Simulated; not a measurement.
Basis-set extrapolation for CH₆FNOSi₂ (`O[Si@@]1([SiH3])N[C@H]1F`) (PBE0-D4/def2-TZVP geometry, frozen core). Multiplicity 1, RHF reference.

```tsv
	def2-TZVPP	def2-QZVPP
HF	-848.129968	-848.160731
MP2 correlation	-1.098405	-1.186486
CCSD(T) correlation	-1.182872	not run
```

Energies in hartree. Use E(X) = E(∞) + A·exp(−7.88·√X) for Hartree–Fock and E(X) = E(∞) + B·X^(−2.97) for correlation, with X = 3 and 4, and add CCSD(T) minus MP2 of the smaller set to the MP2 limit.

Task: What is the CCSD(T) energy at the basis-set limit?

Result: HF limit: -848.160731 + (-0.030763) × 0.13774 = -848.16497. MP2 limit: -1.186486 + (-0.088081) × 0.74074 = -1.25173. Higher-order term: -1.182872 − (-1.098405) = -0.08447. Total: -849.50117 hartree, 494.5 kJ/mol below CCSD(T)/def2-TZVPP.

Wall-clock time of a run on this molecule: PBE0-D4/def2-TZVP relaxation, 41 s. It ran on one NVIDIA H100 GPU, with 2 threads of AMD EPYC 7R13. Shared host and GPU; development build.
